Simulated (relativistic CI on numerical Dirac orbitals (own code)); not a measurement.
**Sensitivity of the levels of Mt⁹⁴⁺ to α and to the nuclear radius**

Calculated at this level of theory: Dirac-Coulomb-Breit CI, orbitals from a KLI potential per configuration, derivatives by finite differences, unscaled Slater integrals, QED left out (own radial code, finite nucleus).

Configurations in the expansion (outside the closed core [Ne]): 3s²3p³, 3s²3p²3d, 3s3p⁴, 3s²3p3d², 3p⁵, 3s3p³3d, 3p³3d², 3s3p²3d². Levels of other configurations are missing.

With x = (α/α₀)² − 1 an excitation energy changes as ω = ω₀ + qx; K = 2q/ω₀ is the relative enhancement. Terms are leading LS components, so labels can repeat. The field-shift factor is F = δν/δ⟨r²⟩ for the transition from the lowest level.

Lowest level 3s²3p³ ²P°3/2.

```
         Level  ω₀ (cm⁻¹)   q (cm⁻¹)      K  F (GHz/fm²)
3s²3p²3d ²D3/2    3118421     372900  0.239          689
3s²3p²3d ²D5/2    7177175  4.478e+06   1.25         1520
 3s²3p³ ⁴S°3/2   20440685  3.508e+07   3.43       -53400
 3s²3p³ ²D°5/2   20570230  3.502e+07    3.4       -53500
 3s²3p³ ²P°1/2   20789093  3.507e+07   3.37       -53400
   3s3p⁴ ⁴P5/2   23242278  3.569e+07   3.07      -239000
3s²3p²3d ⁴F3/2   23425718  3.546e+07   3.03       -98800
3s²3p²3d ⁴F5/2   23484613  3.536e+07   3.01       -65300
3s²3p²3d ⁴D1/2   23520651  3.541e+07   3.01       -69600
3s²3p²3d ²D3/2   23620417  3.548e+07      3      -122000
3s²3p²3d ²G7/2   23621498   3.53e+07   2.99       -52400
   3s3p⁴ ²S1/2   23633666  3.564e+07   3.02      -187000
3s²3p²3d ²D5/2   24108377  3.555e+07   2.95       -65600
```

At this charge energies of transitions that change n are usually good to better than 1 %, and those within a shell (Δn = 0) to a few per cent.
